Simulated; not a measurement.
# Molecular dynamics of ClGaH$_{6}$Si

Input file:

```yaml
crystal:
  periodic: [false, false, false]
  atoms:
    - { symbol: Ga, position_ang: [-0.752808, -0.454011, -1.025217] }
    - { symbol: Si, position_ang: [0.65217, -0.164386, 1.06735] }
    - { symbol: H, position_ang: [0.083518, -1.077902, -2.173569] }
    - { symbol: H, position_ang: [-2.238728, -0.640612, -0.616693] }
    - { symbol: H, position_ang: [0.030156, 1.142549, -0.328334] }
    - { symbol: Cl, position_ang: [-0.534688, 2.0197, -1.42328] }
    - { symbol: H, position_ang: [1.998931, 0.460821, 1.010928] }
    - { symbol: H, position_ang: [-0.085206, 0.348544, 2.24906] }
    - { symbol: H, position_ang: [0.846755, -1.634801, 1.239754] }
basis:
  gaussian: { orbitals: def2-mTZVP }
hamiltonian:
  xc: r2scanh
md:
  timestep: 0.5
  n_steps: 200
  ensemble: nve
  temperature: 300.0
  initial_velocities: maxwell_boltzmann
  seed: 11995
```

Run as:

```bash
$ dft run input.yaml --threads 4 --pin off --max-ram 5120MiB --backend cpu --events-out ev --progress --plain --runs-dir out
```

It starts at the highest image of a converged band, a first-order saddle point between two minima.

Output, in part (one step line in 7, the closing report, with atoms numbered from 0):

```
md step     0: t =     0.00 fs  T =   300.0 K  F+E_penalty+E_count = -72872.95883701 eV  E_kin = 0.271446 eV  conserved = -72872.68739101 eV  (24 SCF iters)
md step     7: t =     3.50 fs  T =   221.0 K  F+E_penalty+E_count = -72872.88672836 eV  E_kin = 0.199937 eV  conserved = -72872.68679173 eV  (24 SCF iters)
md step    14: t =     7.00 fs  T =   230.0 K  F+E_penalty+E_count = -72872.89532516 eV  E_kin = 0.208090 eV  conserved = -72872.68723476 eV  (25 SCF iters)
md step    21: t =    10.50 fs  T =   167.4 K  F+E_penalty+E_count = -72872.83831726 eV  E_kin = 0.151473 eV  conserved = -72872.68684424 eV  (25 SCF iters)
md step    28: t =    14.00 fs  T =   206.7 K  F+E_penalty+E_count = -72872.87411941 eV  E_kin = 0.187046 eV  conserved = -72872.68707344 eV  (25 SCF iters)
md step    35: t =    17.50 fs  T =   252.1 K  F+E_penalty+E_count = -72872.91521583 eV  E_kin = 0.228140 eV  conserved = -72872.68707537 eV  (25 SCF iters)
md step    42: t =    21.00 fs  T =   294.7 K  F+E_penalty+E_count = -72872.95348500 eV  E_kin = 0.266626 eV  conserved = -72872.68685918 eV  (24 SCF iters)
md step    49: t =    24.50 fs  T =   427.8 K  F+E_penalty+E_count = -72873.07429689 eV  E_kin = 0.387078 eV  conserved = -72872.68721904 eV  (25 SCF iters)
md step    56: t =    28.00 fs  T =   492.5 K  F+E_penalty+E_count = -72873.13253239 eV  E_kin = 0.445636 eV  conserved = -72872.68689613 eV  (25 SCF iters)
md step    63: t =    31.50 fs  T =   604.8 K  F+E_penalty+E_count = -72873.23445831 eV  E_kin = 0.547205 eV  conserved = -72872.68725334 eV  (25 SCF iters)
md step    70: t =    35.00 fs  T =   610.9 K  F+E_penalty+E_count = -72873.23980611 eV  E_kin = 0.552712 eV  conserved = -72872.68709426 eV  (25 SCF iters)
md step    77: t =    38.50 fs  T =   597.1 K  F+E_penalty+E_count = -72873.22742695 eV  E_kin = 0.540279 eV  conserved = -72872.68714771 eV  (25 SCF iters)
md step    84: t =    42.00 fs  T =   532.7 K  F+E_penalty+E_count = -72873.16899394 eV  E_kin = 0.481955 eV  conserved = -72872.68703880 eV  (25 SCF iters)
md step    91: t =    45.50 fs  T =   464.2 K  F+E_penalty+E_count = -72873.10709542 eV  E_kin = 0.420052 eV  conserved = -72872.68704338 eV  (24 SCF iters)
md step    98: t =    49.00 fs  T =   438.2 K  F+E_penalty+E_count = -72873.08348777 eV  E_kin = 0.396516 eV  conserved = -72872.68697150 eV  (25 SCF iters)
md step   105: t =    52.50 fs  T =   449.4 K  F+E_penalty+E_count = -72873.09383110 eV  E_kin = 0.406654 eV  conserved = -72872.68717736 eV  (24 SCF iters)
md step   112: t =    56.00 fs  T =   401.3 K  F+E_penalty+E_count = -72873.05000525 eV  E_kin = 0.363147 eV  conserved = -72872.68685862 eV  (25 SCF iters)
md step   119: t =    59.50 fs  T =   431.0 K  F+E_penalty+E_count = -72873.07723060 eV  E_kin = 0.389971 eV  conserved = -72872.68725986 eV  (25 SCF iters)
md step   126: t =    63.00 fs  T =   382.4 K  F+E_penalty+E_count = -72873.03280538 eV  E_kin = 0.345965 eV  conserved = -72872.68684032 eV  (25 SCF iters)
md step   133: t =    66.50 fs  T =   427.7 K  F+E_penalty+E_count = -72873.07419741 eV  E_kin = 0.387022 eV  conserved = -72872.68717582 eV  (25 SCF iters)
md step   140: t =    70.00 fs  T =   414.4 K  F+E_penalty+E_count = -72873.06195957 eV  E_kin = 0.374921 eV  conserved = -72872.68703878 eV  (24 SCF iters)
md step   147: t =    73.50 fs  T =   427.8 K  F+E_penalty+E_count = -72873.07405468 eV  E_kin = 0.387048 eV  conserved = -72872.68700668 eV  (24 SCF iters)
md step   154: t =    77.00 fs  T =   469.3 K  F+E_penalty+E_count = -72873.11179809 eV  E_kin = 0.424598 eV  conserved = -72872.68719962 eV  (25 SCF iters)
md step   161: t =    80.50 fs  T =   444.8 K  F+E_penalty+E_count = -72873.08931082 eV  E_kin = 0.402458 eV  conserved = -72872.68685290 eV  (25 SCF iters)
md step   168: t =    84.00 fs  T =   513.9 K  F+E_penalty+E_count = -72873.15235311 eV  E_kin = 0.464994 eV  conserved = -72872.68735913 eV  (25 SCF iters)
md step   175: t =    87.50 fs  T =   429.1 K  F+E_penalty+E_count = -72873.07514175 eV  E_kin = 0.388251 eV  conserved = -72872.68689122 eV  (24 SCF iters)
md step   182: t =    91.00 fs  T =   394.8 K  F+E_penalty+E_count = -72873.04439606 eV  E_kin = 0.357223 eV  conserved = -72872.68717312 eV  (25 SCF iters)
md step   189: t =    94.50 fs  T =   330.2 K  F+E_penalty+E_count = -72872.98570808 eV  E_kin = 0.298799 eV  conserved = -72872.68690914 eV  (24 SCF iters)
md step   196: t =    98.00 fs  T =   351.6 K  F+E_penalty+E_count = -72873.00510758 eV  E_kin = 0.318123 eV  conserved = -72872.68698438 eV  (25 SCF iters)
md step   200: t =   100.00 fs  T =   398.3 K  F+E_penalty+E_count = -72873.04755594 eV  E_kin = 0.360409 eV  conserved = -72872.68714709 eV  (25 SCF iters)
Total energy: -72873.04756946 eV, -2678.0351030521 hartree
Atom 0 at    -0.698792    -0.680136    -0.945426 Å, force    -0.635623    -0.386081     0.603811 eV/Å
Atom 1 at     0.611435    -0.367358     1.101629 Å, force     0.065287     0.159554    -0.589306 eV/Å
Atom 2 at    -0.236885    -1.663008    -2.104310 Å, force     0.181737     0.412050    -0.009691 eV/Å
Atom 3 at    -2.307433    -0.549061    -0.853799 Å, force     0.548468     0.192202    -0.069516 eV/Å
Atom 4 at     0.318509     2.543850    -2.456099 Å, force    -0.038646     0.067614     0.043786 eV/Å
Atom 5 at    -0.602867     2.612980    -1.546562 Å, force     0.079406    -0.221163    -0.092132 eV/Å
Atom 6 at     2.088844    -0.192683     0.874674 Å, force    -0.291613     0.145702     0.099130 eV/Å
Atom 7 at     0.088575     0.614488     2.109330 Å, force     0.145648    -0.118016    -0.233044 eV/Å
Atom 8 at     0.480281    -1.723661     1.672790 Å, force    -0.054665    -0.251863     0.246960 eV/Å
Dipole moment:     0.258591     0.305199    -0.319737 e Å
```

All steps were run. The conserved energy stayed within 0.072 meV per atom of its start (net change 0.027 meV per atom), so the integration is sound. The kinetic energy rose, since the run started high on the potential surface and went downhill. It ends in pieces (ClH + GaH5Si), so much of that is their flight and rotation, not heat. A run of 0.1 ps of so small a system gives no equilibrium averages. The orbitals stay closed-shell, which can raise the energy where a bond breaks towards radicals; this wasn't checked here.

Between its relaxed ends the band would form Si2–H5 and break Ga1–Si2, H5–Cl6. These pairs go: Si2–H5 2.01 → 4.61 Å, Ga1–Si2 2.54 → 2.45 Å, H5–Cl6 1.51 → 1.30 Å. In the last frame they stand as before the step (other bonds may differ from the relaxed reactants and products). Also parted: Ga1–H5 1.91 → 3.70 Å, Ga1–Cl6 2.52 → 3.35 Å. It ends as ClH + GaH5Si. Pairs count as bonded within 1.25 times the sum of covalent radii (0.12 Å more for H–H).

Last frame:

```xyz
9
Properties=species:S:1:pos:R:3
Ga -0.699 -0.680 -0.945
Si 0.611 -0.367 1.102
H -0.237 -1.663 -2.104
H -2.307 -0.549 -0.854
H 0.319 2.544 -2.456
Cl -0.603 2.613 -1.547
H 2.089 -0.193 0.875
H 0.089 0.615 2.109
H 0.480 -1.724 1.673
```

The run took 12 min on 4 threads of Arm Neoverse N1, on a shared host, peak memory 0.24 GiB.
